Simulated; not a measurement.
`N[CH]1[SiH2][GeH2]1` → `[GeH3][SiH]1CN1`  (isomerisation)

Calculated with an electronic-structure code (gas phase, PBE0-D4/def2-TZVP geometries, no zero-point term in ΔE). CCSD(T)/CBS is the MP2 limit (def2-TZVPP, def2-QZVPP) plus CCSD(T) − MP2 in def2-TZVPP, frozen cores. DFT in def2-TZVPP. For Ge outer-core shells are correlated without core-valence functions, which leaves a few kJ/mol of doubt a bond. Scalar relativity is left out up to krypton. One conformer a species, not always the lowest.

```csv
level,ΔE (kcal/mol),difference from CCSD(T)/CBS
PBE-D4,-13.4,-0.5
PBE0-D4,-13.4,-0.5
ωB97X-V,-14.6,-1.7
r2SCAN,-14.7,-1.8
HF/def2-TZVPP,-16.3,-3.4
MP2/def2-TZVPP,-13.7,-0.8
MP2/def2-QZVPP,-13.4,-0.5
HF/CBS(def2),-16.8,-3.9
MP2/CBS(def2),-12.9,0.0
CCSD/CBS(def2),-13.3,-0.4
CCSD(T)/CBS,-12.9,0
```

Largest T1 diagnostic among the species: 0.013.

In def2-TZVPP, CCSD(T) changes the Hartree–Fock value by +2.6 kcal/mol (the triples alone add +0.3 kcal/mol) and MP2 changes it by +2.6 kcal/mol. The D4 term adds +0.7 kcal/mol with B3LYP and +0.4 kcal/mol with PBE0; it sums over pairs of atoms, weighted by their polarisabilities, and B3LYP, whose exchange is more repulsive, gets the larger term.

B3LYP here is the variant with VWN-RPA as its local correlation; programs differ in this.

CCSD(T)/CBS has its own doubt, a few kJ/mol and more with outer-core shells, so smaller differences from it don't rank the levels.

Wall-clock times of runs on species here (11 atoms): PBE-D4/def2-TZVPP single point (2 runs), 1.1 to 2.8 s each; wB97X-V/def2-TZVPP single point (2 runs), 2.9 to 9 s each; MP2/def2-QZVPP single point (2 runs), 9.5 to 25 s each; CCSD(T)/def2-TZVPP single point (2 runs), 47 s to 3 min each. They ran on 4 threads of AMD EPYC 9R45 or Arm Neoverse V1. The hosts were shared, so the times are rough. The program was a development build.
